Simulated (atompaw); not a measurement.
**u(r) = r·R(r): atom against pseudo-atom (berkelium)**

Columns: radius, all-electron u(r) and pseudo u(r) of the 6d shell (level -1.08 eV) of berkelium in the configuration [Xe] 4f14 5d10 5f9 6s2 6p6 6d0 7s2 7p0; LDA (PW92), scalar-relativistic, PAW (atompaw) scheme, atompaw 4.2.0.5.

| r (bohr) | all-electron | pseudo |
| --- | --- | --- |
| 0.115 | -0.0619 | 0.0003 |
| 0.231 | 0.1336 | 0.0021 |
| 0.346 | 0.0512 | 0.0069 |
| 0.462 | -0.1155 | 0.0160 |
| 0.577 | -0.2048 | 0.0303 |
| 0.692 | -0.2004 | 0.0503 |
| 0.808 | -0.1330 | 0.0766 |
| 0.923 | -0.0372 | 0.1083 |
| 1.038 | 0.0647 | 0.1452 |
| 1.154 | 0.1614 | 0.1866 |
| 1.269 | 0.2454 | 0.2304 |
| 1.385 | 0.3166 | 0.2760 |
| 1.500 | 0.3740 | 0.3208 |
| 1.615 | 0.4197 | 0.3638 |
| 1.731 | 0.4553 | 0.4036 |
| 1.846 | 0.4819 | 0.4385 |
| 1.962 | 0.5014 | 0.4681 |
| 2.077 | 0.5148 | 0.4913 |
| 2.192 | 0.5234 | 0.5083 |
| 2.308 | 0.5281 | 0.5195 |
| 2.423 | 0.5296 | 0.5253 |
| 2.538 | 0.5285 | 0.5268 |
| 2.654 | 0.5254 | 0.5249 |
| 2.769 | 0.5206 | 0.5206 |
| 2.885 | 0.5146 | 0.5146 |
| 3.000 | 0.5076 | 0.5076 |

Question: How many radial nodes do the two functions have?

Answer: The all-electron 6d function has n − l − 1 = 3; the pseudo-wave has 0, since the states of the same l below it are removed with the core.

Question: Is the pseudo-wave norm-conserving?

Answer: No, it belongs to a PAW set: the norm inside the radius is not constrained, and the difference is carried by the augmentation charge.

Run time: the atompaw run behind this took 11 s of wall time on one thread (processor not recorded).
